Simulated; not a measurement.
The numbers below are computed, except where a source is named.
Species: Rn XIX. Configuration: [Xe] 4f14. Level of theory: scalar-relativistic Kohn-Sham, exchange-only LDA, spin-polarised, spherical densities, point nucleus (a radial shooting solver on a logarithmic mesh with Libxc functionals).

Unscreened Slater integrals over Kohn-Sham orbitals (cm^-1). They are taken over the spin-up orbitals. Empty in this configuration: 5d.

integral    value
F0(5p,5p)  245730
F2(5p,5p)  133400
F0(5p,5s)  256360
G1(5p,5s)  172520
F0(5p,4f)  299860
F2(5p,4f)   97789
G2(5p,4f)   32220
G4(5p,4f)   29287
F0(5p,4d)  300490
F2(5p,4d)   97824
G1(5p,4d)   27539
G3(5p,4d)   27894
F0(5p,5d)  231560
F2(5p,5d)  123000
G1(5p,5d)  153880
G3(5p,5d)   98058
F0(5s,5s)  269270
F0(5s,4f)  322820
G3(5s,4f)   39794
F0(5s,4d)  323600
G2(5s,4d)   37108
F0(5s,5d)  239830
G2(5s,5d)  111310
F0(4f,4f)  499650
F2(4f,4f)  255640
F4(4f,4f)  164550
F6(4f,4f)  119650
F0(4f,4d)  495750
F2(4f,4d)  246620
F4(4f,4d)  159800
G1(4f,4d)  274430
G3(4f,4d)  180880
G5(4f,4d)  130390
F0(4f,5d)  274660
F2(4f,5d)   80876
F4(4f,5d)   40784
G1(4f,5d)   24579
G3(4f,5d)   25728
G5(4f,5d)   21475
F0(4d,4d)  498110
F2(4d,4d)  253910
F4(4d,4d)  171140
F0(4d,5d)  275150
F2(4d,5d)   80562
F4(4d,5d)   39657
G0(4d,5d)   19649
G2(4d,5d)   24419
G4(4d,5d)   20778
F0(5d,5d)  220190
F2(5d,5d)  118010
F4(5d,5d)   81475

Run time: the calculation behind this took 0.31 s on one thread (processor not recorded).
